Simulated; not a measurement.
Values are calculated unless marked as measured or tabulated.
Po1.75+, configuration [Xe] 4f14 5d(3/2: 4, 5/2: 5.25) 6s2 6p3 (fractional occupations, a model configuration).

Level of theory: Dirac Kohn-Sham, PBEsol, spin-unpolarised, spherical densities, finite nucleus; open shells fill j = l - 1/2 first; Fermi nuclear charge, rms radius 5.5628 fm (a radial shooting solver on a logarithmic mesh with Libxc functionals).

Energy parts (hartree):
total: -22233.0498
kinetic: 26085.8648
electron-nucleus: -56384.3766
Hartree: 8465.8457
exchange-correlation: -400.3838

Orbitals (lengths in bohr, moments of r in powers of bohr; <r^-3> diverges for s and p1/2):
orbital  occ.  eigenvalue (hartree)      <r>  <r^-3>      <r^2>  small-component weight
1s1/2       2             -3418.557  0.01555       -  0.0003359                1.03e-01
2s1/2       2             -617.0986  0.06470       -   0.005022                2.39e-02
2p1/2       2             -593.5676  0.05292       -   0.003518                2.40e-02
2p3/2       4             -503.3565  0.06209   25470   0.004696                2.10e-02
3s1/2       2             -150.3026   0.1682       -    0.03251                8.08e-03
3p1/2       2             -139.5770   0.1587       -    0.02946                8.04e-03
3p3/2       4             -119.3111   0.1754    6073    0.03574                7.15e-03
3d3/2       4             -101.6578   0.1521    1070    0.02716                7.04e-03
3d5/2       6             -97.37613   0.1571   863.4    0.02886                6.80e-03
4s1/2       2             -35.49864   0.3701       -     0.1548                2.82e-03
4p1/2       2             -30.80069   0.3704       -     0.1563                2.72e-03
4p3/2       4             -25.76884   0.4054    1516     0.1868                2.38e-03
4d3/2       4             -18.10696   0.4080   244.1     0.1922                2.17e-03
4d5/2       6             -17.16771   0.4190   192.3     0.2025                2.09e-03
4f5/2       6              -7.19848   0.4260   43.56     0.2160                1.73e-03
4f7/2       8              -6.97862   0.4320   41.18     0.2220                1.70e-03
5s1/2       2              -7.00962   0.8086       -     0.7320                7.94e-04
5p1/2       2              -5.34725   0.8567       -     0.8261                7.07e-04
5p3/2       4              -4.33874   0.9429   300.5      1.001                5.98e-04
5d3/2       4              -1.97777    1.136   34.84      1.480                4.14e-04
5d5/2    5.25              -1.84674    1.173   26.87      1.580                3.90e-04
6s1/2       2              -1.20768    1.953       -      4.272                1.51e-04
6p1/2       2              -0.81934    2.270       -      5.806                1.10e-04
6p3/2       1              -0.69612    2.525   36.04      7.175                8.89e-05

The highest occupied level is 6p3/2 at -18.942 eV. Summed over all electrons, <r^2> = 55.67 bohr^2, which gives a Langevin (diamagnetic) susceptibility term of -44.1 x 10^-6 cm^3/mol. The density falls to 0.001 e/bohr^3 at r = 4.07 bohr. The electron density at the nucleus is 3.212e+06 e/bohr^3.

Cost: the calculation behind this took 0.17 s (wall time) on one thread (processor not recorded).
